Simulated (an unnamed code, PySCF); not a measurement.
Gas-phase reaction R1 → P1 + P2, each structure at its B3LYP-D3(BJ)/def2-TZVP stationary point, reached from a drawn start (curvature not checked).
R1, F6Re (SMILES [F][Re]([F])([F])([F])([F])[F]) (charge 0, multiplicity 2):
```xyz
7

Re     0.0000     0.0001     0.0002
F      1.8432    -0.0326    -0.0268
F     -1.8431     0.0328     0.0268
F     -0.0246     1.8435    -0.0283
F      0.0252    -1.8433     0.0276
F     -0.0319    -0.0304     1.8432
F      0.0309     0.0299    -1.8427
```
P1, F5Re (SMILES [F][Re]([F])([F])([F])[F]) (charge 0, multiplicity 3):
| atom | x (Å) | y (Å) | z (Å) |
|---|---|---|---|
| Re | 0.0000 | 0.0000 | 0.0001 |
| F | -0.0002 | 0.0064 | 1.9073 |
| F | 0.0000 | -0.0059 | -1.9071 |
| F | 1.8233 | -0.0138 | 0.0002 |
| F | -0.9002 | 1.5857 | -0.0054 |
| F | -0.9229 | -1.5725 | 0.0050 |
P2: F atom, charge 0, multiplicity 2.

```
level               reaction energy (kcal/mol)  cost
------------------  --------------------------  ----
HF/def2-SVP                              11.90     -
HF/def2-TZVPP                            20.20     -
PBE/def2-TZVPP                          107.82    ×1
r2SCAN/def2-TZVPP                       101.57    ×2
B3LYP/def2-TZVPP                         90.58    ×1
PBE0/def2-TZVPP                          89.23    ×2
M06-2X/def2-TZVPP                        80.88     -
wB97X-V/def2-TZVPP                       89.57    ×4
wB97M-V/def2-TZVPP                       88.46    ×4
B2PLYP/def2-TZVPP                        92.19    ×3
MP2/def2-TZVPP                           96.68    ×3
SCS-MP2/def2-SVP                         83.81     -
SCS-MP2/def2-QZVPP                       91.65     -
CCSD(T)/def2-SVP                         77.19    ×7
```

P less R. No zero-point or thermal terms; open shells are unrestricted; no spin–orbit coupling. The spin states of the d-block species are the ones drawn and need not be the lowest.

Correlated levels freeze the cores.

Codes used: the unnamed code with Gaussian orbitals; PySCF for M06-2X. No computed number here is a measurement. Elements past Kr take the def2 small-core potentials, without spin–orbit coupling.

Costs are rough ratios of core time to PBE/def2-TZVPP (about 80 s over the structures, on one shared machine); a dash marks a level with no comparable run of its own.
